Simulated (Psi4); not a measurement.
H$_{2}$Al$_{2}$F$_{4}$, singlet, geometry from GFN2-xTB (such geometries of metal compounds can be far from the true shape).

Input for Psi4:
```
memory 2 GB

molecule {
0 1
  Al    1.26903139    0.00083624   -0.00193853
  Al   -1.26903139   -0.00083624    0.00193853
  H    -0.00079798    1.21336250    0.00103382
  F     2.03250066    0.00011001    1.43973092
  F     2.02809100    0.00256577   -1.44593373
  H     0.00079798   -1.21336250   -0.00103382
  F    -2.02809100   -0.00256577    1.44593373
  F    -2.03250066   -0.00011001   -1.43973092
}

set basis def2-sv(p)
set freeze_core true

energy('mp2')
print_variables()
```

Task: What number of basis functions does MP2/def2-SV(P) in Psi4 give?

Result: 96

Task: Estimate the nuclear repulsion energy that MP2/def2-SV(P) returns for this input.

Result: 353.4904 Eh

Task: Predict the MP2 correlation energy from MP2/def2-SV(P).

Result: -0.8657 Eh

Task: Give the total energy at the level MP2/def2-SV(P).

Result: -883.4544 Eh
